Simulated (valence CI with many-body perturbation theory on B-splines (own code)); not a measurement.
## Db2+: key properties

Level of theory: relativistic CI+MBPT: three valence electrons over a frozen Dirac-Fock core [Rn] 5f14, radial functions for each j: 7 s, 7 p, 8 d, 6 f, 4 g, 1 h, with the one-electron correlation potential Σ1, the two-electron term Σ2, the three-electron term Σ3, Breit, model QED; selected CI, second order for the rest, scaled by the run's own slope (own B-spline code, finite nucleus).

No measured spectrum was set against this ion. As an estimate, terms of the open shell hold to 2 to 4 % of their energy, and close levels can change places; different configurations can be misplaced against each other by 1,000 to 8,000 cm⁻¹.

Names give the largest LS component (configuration and term), which can be under half, so a name can repeat, a term be missing and a line seem to break the LS rules; names also repeat where a configuration has a term twice.

Rates and lifetimes use the calculated energies. Strong lines usually hold to 10 to 20 %, long lifetimes can be off by a factor of two.

**Question.** What is the ground level?

**Answer.** 6d.7s2 2D_3/2, composition 44 % 6d.7s2 2D + 29 % 6d2.7s 4F + 17 % 6d2.7s 2D, g = 0.688.

**Question.** Name the longest-lived excited levels whose lifetime is computed, and their main decay.

**Answer.** 6d2.7s 4P_1/2 at 1.716 eV lives 6.68 s, mostly by E2 to 6d2.7s 4F_3/2; 6d2.7s 4F_3/2 at 0.5090 eV lives 4.78 s, mostly by M1 to 6d.7s2 2D_3/2.

**Question.** Where does the other parity begin?

**Answer.** At 6d.7s.7p 4F°_3/2, 5.072 eV.

**Question.** How well does LS coupling describe the low levels?

**Answer.** Among the lowest 20 levels the leading LS term, summed over configurations, holds 66 % on average. For single configurations the figures are 56 % in LS and 59 % in jj coupling. Terms mix most in the J = 7/2 level at 3.668 eV, where the leading one holds 41 %.

**Question.** Among levels below 5.501 eV, which E1 lines absorb most strongly from the ground level?

**Answer.** to 6d.7s.7p 4F°_5/2 at 234.4 nm, f = 0.242; to 6d.7s.7p 4F°_3/2 at 244.5 nm, f = 0.0942; to 7s2.7p 2P°_1/2 at 239.4 nm, f = 0.0316.

**Question.** What is the ionisation energy?

**Answer.** 24.638 eV; NIST lists 23.1 ± 1.6 eV (theoretical).

**Question.** What are the static dipole polarisabilities of the lowest levels?

**Answer.** 6d.7s2 2D_3/2 28.6 (tensor 0.46); 6d2.7s 4F_3/2 27.4 (tensor 0.11); 6d2.7s 4F_5/2 26.4 (tensor 0.13); 6d.7s2 2D_5/2 27.5 (tensor 0.75) bohr³, of which the core gives 3.69.

Timing: the calculation behind this needed 89 s of wall time on one thread of Arm Neoverse V2. The host was shared with other jobs.
